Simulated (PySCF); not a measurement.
Members of one series of related molecules.

All values: wB97X-D/def2-SVPD (PySCF) at GFN2-xTB geometries, gas phase, one conformer each. Core orbitals are frozen in the response; Δα² is half the sum of the squared differences of the principal polarisabilities.

(1) Rank by mean static polarisability, highest first.
A. `[SiH3]OC[SiH]1COC1`
B. `O=COC[SiH]1COC1`
C. `COC[Si@H]1COC1=O`
D. `COCC1COC1`
E. `O(C)C[Si@@H]1[SiH2]OC1`

(2) Rank by HOMO–LUMO gap, lowest first.
A. `COC[Si@H]1CO[SiH2]1`
B. `COCC1COC1`
C. `O=COC[SiH]1COC1`
D. `CO[C@@H](F)[SiH]1COC1`
E. `COC[Si@H]1COC1=O`
F. `[SiH3]OC[SiH]1COC1`

Results:

(1) E (14.51 Å³), A (13.88 Å³), C (12.32 Å³), B (11.94 Å³), D (9.81 Å³).

(2) C (9.82 eV), E (10.27 eV), F (10.59 eV), A (10.86 eV), D (11.00 eV), B (11.56 eV).

All values together:

```csv
SMILES,change,formula,μ (D),HOMO (eV),LUMO (eV),α (Å³),Δα (Å³),electrons,α per electron (Å³)
COC[SiH]1COC1,parent,C4H10O2Si,3.05,-9.04,1.94,12.16,3.51,64,0.190
COC[Si@H]1COC1=O,CH2 replaced by C=O,C4H8O3Si,3.84,-9.27,1.00,12.32,3.38,70,0.176
COCC1COC1,Si replaced by C,C5H10O2,0.97,-9.27,2.30,9.81,2.20,56,0.175
CO[SiH2][SiH]1COC1,C replaced by Si,C3H10O2Si2,3.02,-8.88,0.92,14.31,4.27,72,0.199
CO[C@@H](F)[SiH]1COC1,H on C replaced by F,C4H9FO2Si,2.32,-9.23,1.77,12.16,3.29,72,0.169
COC[Si@H]1CO[SiH2]1,C replaced by Si,C3H10O2Si2,2.60,-9.48,1.38,14.51,4.38,72,0.202
O=COC[SiH]1COC1,CH2 replaced by C=O,C4H8O3Si,4.28,-8.76,1.06,11.94,3.21,70,0.171
[SiH3]OC[SiH]1COC1,C replaced by Si,C3H10O2Si2,2.48,-9.09,1.50,13.88,3.83,72,0.193
COC[SiH]1CSC1,O replaced by S,C4H10OSSi,3.12,-8.09,1.43,14.33,4.92,72,0.199
```

Conformers: `[CH3:1][O:2][CH2:3][SiH:4]1[CH2:5][O:6][CH2:7]1` with C1–O2–C3–Si4 -179°, O2–C3–Si4–C5 -88°; `[CH3:1][O:2][CH2:3][Si@H:4]1[CH2:5][O:6][C:7]1=[O:8]` with C1–O2–C3–Si4 71°, O2–C3–Si4–C5 -176°; `[CH3:1][O:2][CH2:3][CH:4]1[CH2:5][O:6][CH2:7]1` with C1–O2–C3–C4 -70°, O2–C3–C4–C5 -169°; `[CH3:1][O:2][SiH2:3][SiH:4]1[CH2:5][O:6][CH2:7]1` with C1–O2–Si3–Si4 -179°, O2–Si3–Si4–C5 140°; `[CH3:1][O:2][C@@H:3]([F:4])[SiH:5]1[CH2:6][O:7][CH2:8]1` with C1–O2–C3–F4 68°, O2–C3–Si5–C6 163°; `[CH3:1][O:2][CH2:3][Si@H:4]1[CH2:5][O:6][SiH2:7]1` with C1–O2–C3–Si4 -177°, O2–C3–Si4–C5 -178°; `[O:1]=[CH:2][O:3][CH2:4][SiH:5]1[CH2:6][O:7][CH2:8]1` with O1–C2–O3–C4 -1°, C2–O3–C4–Si5 8°, O3–C4–Si5–C6 -171°; `[SiH3:1][O:2][CH2:3][SiH:4]1[CH2:5][O:6][CH2:7]1` with Si1–O2–C3–Si4 173°, O2–C3–Si4–C5 -171°; `[CH3:1][O:2][CH2:3][SiH:4]1[CH2:5][S:6][CH2:7]1` with C1–O2–C3–Si4 179°, O2–C3–Si4–C5 78°, C3–Si4–C5–S6 125°, Si4–C5–S6–C7 -8°, C5–S6–C7–Si4 8°, C3–Si4–C7–S6 -124°.

Q: Give the shifts from the parent, `COC[SiH]1COC1`.

A: 
```
               SMILES  change in μ (D)  change in HOMO (eV)  change in LUMO (eV)  change in mean α (Å³)
     COC[Si@H]1COC1=O            +0.79                -0.23                -0.94                  +0.16
            COCC1COC1            -2.08                -0.23                +0.36                  -2.35
   CO[SiH2][SiH]1COC1            -0.03                +0.16                -1.02                  +2.15
CO[C@@H](F)[SiH]1COC1            -0.73                -0.19                -0.17                   0.00
  COC[Si@H]1CO[SiH2]1            -0.45                -0.44                -0.56                  +2.35
      O=COC[SiH]1COC1            +1.23                +0.28                -0.88                  -0.22
   [SiH3]OC[SiH]1COC1            -0.57                -0.05                -0.44                  +1.72
        COC[SiH]1CSC1            +0.07                +0.95                -0.51                  +2.17
```

Q: How closely does the mean polarisability follow the number of electrons in this set?

A: The correlation coefficient is 0.82; α per electron runs from 0.169 to 0.202 Å³.

Timing: 9 timed runs behind this (TDDFT wB97X-D/def2-SVPD; inputs of 16 to 17 atoms) took 35 s to 2.4 min of wall time each (median 2.1 min), on one thread of various AMD EPYC, Arm Neoverse and Intel Xeon processors. The hosts were shared with other jobs, which can slow a run.
